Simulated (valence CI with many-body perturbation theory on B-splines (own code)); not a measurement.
Results of a calculation; reference values are marked as such.
**At LXXXI in three bases**

Level of theory: valence CI with perturbative core correlation (CI+MBPT): three valence electrons over a frozen Dirac-Fock core [He], a basis of 9 s, 9 p, 8 d, 6 f, 3 g, 1 h functions for each j, with the one-electron correlation potential Σ1, the two-electron term Σ2, the three-electron term Σ3, Breit, model QED; selected CI, second order for the rest, scaled by the run's own slope (own B-spline code, finite nucleus).

No measured spectrum was set against this ion. As an estimate, large intervals hold to a few tenths of a per cent, small ones and those within an open d or f shell to about a per cent.

The reference run has the lowest level (2s^2 2p1/2) J=1/2 and an ionisation energy of 26077.4 eV. Its largest variational space holds 8451 state functions.

Levels are named by their leading jj configuration (3d3/2^4 stands for four electrons in 3d with j = 3/2), which in mixed levels can hold well under half, so a name can repeat and another be missing. Letters in brackets count levels of one name in rising energy.

Changed runs:
A. basis 6 s, 6 p, 5 d, 3 f, 1 g
B. basis 5 s, 5 p, 4 d, 2 f

Excitation energies of the reference run in eV, and shifts in cm⁻¹:

| Level | Reference | A | B |
| --- | --- | --- | --- |
| (2s 2p1/2^2) J=1/2 | 349.1 | -153 | -467 |
| (2s^2 2p3/2) J=3/2 | 2788.9 | +139 | -0.4 |
| (2s 2p1/2 2p3/2) J=3/2 [a] | 3036.9 | -92 | -750 |
| (2s 2p1/2 2p3/2) J=5/2 | 3079.9 | +335 | +24 |
| (2s 2p1/2 2p3/2) J=1/2 | 3171.0 | +180 | -85 |
| (2s 2p1/2 2p3/2) J=3/2 [b] | 3172.0 | +269 | +188 |
| (2p1/2^2 2p3/2) J=3/2 | 3530.5 | -135 | -585 |
| (2s 2p3/2^2) J=5/2 | 5843.6 | +206 | -389 |
| (2s 2p3/2^2) J=1/2 | 5976.5 | +93 | -197 |
| (2s 2p3/2^2) J=3/2 | 5977.0 | +289 | +70 |
| (2p1/2 2p3/2^2) J=3/2 | 6257.9 | +5.0 | -715 |
| (2p1/2 2p3/2^2) J=5/2 | 6279.8 | +286 | -71 |
| Ionisation energy (eV) | 26077.4 | +0.022 | -0.047 |

Time and hardware: 3 timed runs behind this needed 6 to 17 s of wall time each, on one thread of Arm Neoverse N1. The hosts were shared with other jobs.
